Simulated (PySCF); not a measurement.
**One molecule, a ladder of functionals, a line**

Molecule: `C(C#CB)#CC`, C$_{5}$H$_{5}$B.

Geometry (Å), atoms numbered from 1 in this order:
```xyz
11

B    -2.7959    0.5991    2.4961
C    -1.6598    0.3588    1.5503
C    -0.7268    0.1579    0.7706
C     0.3049   -0.0620   -0.0909
C     1.2298   -0.2583   -0.8634
C     2.3227   -0.4943   -1.7812
H    -2.9798    1.7007    2.9570
H    -3.5307   -0.3106    2.7994
H     2.8503   -1.4289   -1.5330
H     1.9443   -0.5879   -2.8117
H     3.0518    0.3309   -1.7604
```

GIAO shieldings (ppm, equivalent atoms averaged) in PySCF 2.14 on the PBE0-D3(BJ)/def2-SVP geometry, basis pcSseg-2, gas phase, non-relativistic:

| functional | exact exchange (%) | σ(B1) | σ(C2) | σ(C4) | σ(C6) |
| --- | --- | --- | --- | --- | --- |
| BLYP | 0 | 25.9 | 75.5 | 102.0 | 167.7 |
| BP86 | 0 | 27.4 | 78.9 | 104.4 | 171.2 |
| PBE | 0 | 25.3 | 78.2 | 104.2 | 171.7 |
| B3LYP | 20 | 29.8 | 86.4 | 109.1 | 172.6 |
| PBE0 | 25 | 31.1 | 92.0 | 113.0 | 177.3 |
| mPW1PW91 | 25 | 31.9 | 91.8 | 112.5 | 176.5 |
| HF | 100 | 52.2 | 125.3 | 134.8 | 186.5 |

**Question.** Fit each shielding as a line in the percentage of exact exchange.

**Answer.** σ(B1) = 25.6 + 0.26 x (rms 0.9 ppm); σ(C2) = 78.1 + 0.48 x (rms 1.5 ppm); σ(C4) = 103.8 + 0.31 x (rms 1.0 ppm); σ(C6) = 170.8 + 0.16 x (rms 1.8 ppm). The functionals also differ in their semilocal parts, which the line can't hold; Hartree–Fock has no correlation at all.

**Question.** What does the line predict for BHandHLYP (50 %), and what does the run give?

**Answer.** σ(B1): 38.6 predicted, 36.9 computed; σ(C2): 102.1 predicted, 101.0 computed; σ(C4): 119.3 predicted, 118.5 computed; σ(C6): 178.8 predicted, 178.6 computed ppm.

Time and hardware: 8 timed runs behind this (inputs of 11 atoms) took 19 to 45 s of wall time each (median 32 s), on one thread of Arm Neoverse V1 or Arm Neoverse V2. For example: HF/pcSseg-2 NMR shielding, 19 s; mPW1PW91/pcSseg-2 NMR shielding, 27 s; BHandHLYP/pcSseg-2 NMR shielding, 30 s; B3LYP/pcSseg-2 NMR shielding, 34 s; BP86/pcSseg-2 NMR shielding, 43 s; BLYP/pcSseg-2 NMR shielding, 45 s. The times give a sense of scale, and aren't a controlled comparison. The hosts were shared, so the times are rough.
